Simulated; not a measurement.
A nudged elastic band was laid between two geometries of C2H6AlF + H2 (12 atoms, charge 0, multiplicity 1).

All numbers below come from RKS PBE0/6-31G*.

```json
{
 "movable images": "9",
 "climbing image": "yes",
 "spring": "5.0 eV/Å²",
 "optimiser": "quadratic models (default)",
 "start path": "through a guess of the saddle point",
 "force threshold": "0.05 eV/Å",
 "iteration limit": "60",
 "end points": "relaxed"
}
```

Initial state:

```xyz
12
Properties=species:S:1:pos:R:3
Al 0.006 -0.243 -0.131
F 0.004 -0.532 1.513
C 1.755 -0.121 -0.994
H 2.173 -1.122 -1.167
H 1.706 0.380 -1.968
H 2.477 0.417 -0.370
C -1.745 -0.108 -0.987
H -2.367 -0.984 -0.762
H -2.295 0.767 -0.617
H -1.677 -0.018 -2.077
H 0.059 2.621 1.140
H 0.051 2.027 1.591
```

Final state:

```xyz
12
Properties=species:S:1:pos:R:3
Al 0.007 -0.252 -0.043
F 0.018 -0.659 1.574
C 1.747 -0.149 -0.928
H 2.210 -1.142 -0.994
H 1.677 0.247 -1.947
H 2.446 0.483 -0.368
C -1.739 -0.020 -0.889
H -2.116 -0.978 -1.274
H -2.490 0.357 -0.186
H -1.695 0.668 -1.741
H 0.033 2.429 0.649
H 0.047 2.098 1.317
```

Problem. What changes between the two ends?

Solution. No bond is made or broken.

Problem. What energy profile does the band end with?

Solution. The forces met the threshold. The highest image is number 2 of 0 to 10, 0.000 eV above the ends, which have the same energy within 2 meV. The top lies less than 8 meV above the higher end, about what the thresholds resolve: the motion is nearly free. A vibrational analysis at the climbing image gives no mode beyond 40i cm⁻¹: the surface is too flat there to confirm a saddle point.

```csv
image,path coordinate (Å),energy (eV)
0,0.00,0.000
1,0.24,0.000
2,0.48,0.000
3,0.68,0.000
4,0.88,0.000
5,1.08,0.000
6,1.28,0.000
7,1.48,0.000
8,1.68,0.000
9,1.89,0.000
10,2.09,0.000
```

Problem. What is the geometry of the highest image?

Solution. 
```xyz
12
Properties=species:S:1:pos:R:3
Al 0.002 -0.246 -0.089
F -0.003 -0.594 1.543
C 1.751 -0.113 -0.949
H 2.164 -1.112 -1.144
H 1.706 0.410 -1.912
H 2.476 0.408 -0.313
C -1.746 -0.085 -0.946
H -2.318 -1.016 -0.849
H -2.348 0.700 -0.471
H -1.674 0.151 -2.014
H 0.074 2.525 0.868
H 0.061 2.054 1.445
```

Run time: 12 min on 1 thread of Arm Neoverse V1, on a shared host, peak memory 0.17 GiB.
